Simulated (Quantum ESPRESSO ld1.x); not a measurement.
Results of a calculation; reference values are marked as such.
Species: Fr33+. Configuration: [Kr] 4d10 4f8.

Level of theory: non-relativistic Kohn-Sham, LDA (Slater exchange, VWN5 correlation), spin-unpolarised, spherical densities, point nucleus; relativity is left out, which matters for an element this heavy (ld1.x of Quantum ESPRESSO 7.5).

Energy parts (eV):
| part | energy |
|---|---|
| total | -596327.30 |
| kinetic | 596190.37 |
| electron-nucleus | -1353648.09 |
| Hartree | 170463.00 |
| exchange-correlation | -9332.58 |

Orbitals (lengths in bohr, moments of r in powers of bohr; r(90%) holds 90 % of the orbital's charge):
| orbital | occ. | eigenvalue (eV) | <1/r> | <r^4> | r(90%) |
|---|---|---|---|---|---|
| 1s | 2 | -90477.526 | 86.40 | 4.115e-07 | 0.0309 |
| 2s | 2 | -16415.394 | 20.44 | 0.00006498 | 0.112 |
| 2p | 6 | -15890.752 | 20.48 | 0.00004039 | 0.0992 |
| 3s | 2 | -4864.439 | 8.030 | 0.002096 | 0.265 |
| 3p | 6 | -4612.196 | 7.992 | 0.001825 | 0.256 |
| 3d | 10 | -4140.766 | 7.931 | 0.001177 | 0.231 |
| 4s | 2 | -1915.923 | 3.742 | 0.03636 | 0.537 |
| 4p | 6 | -1801.274 | 3.678 | 0.03680 | 0.540 |
| 4d | 10 | -1589.815 | 3.551 | 0.03650 | 0.542 |
| 4f | 8 | -1306.477 | 3.352 | 0.03151 | 0.526 |
| 5s | 0 | -1008.927 | 2.040 | 0.3662 | 0.950 |
| 5p | 0 | -956.963 | 1.994 | 0.3935 | 0.968 |

The highest occupied level is 4f at -1306.5 eV. Summed over all electrons, <r^2> = 4.548 bohr^2, which gives a Langevin (diamagnetic) susceptibility term of -3.6 x 10^-6 cm^3/mol. The density falls to 0.001 e/bohr^3 at r = 1.11 bohr. Virial ratio -V/T = 2.00023.

The calculation behind this took 1.2 s of wall time on one thread (processor not recorded).
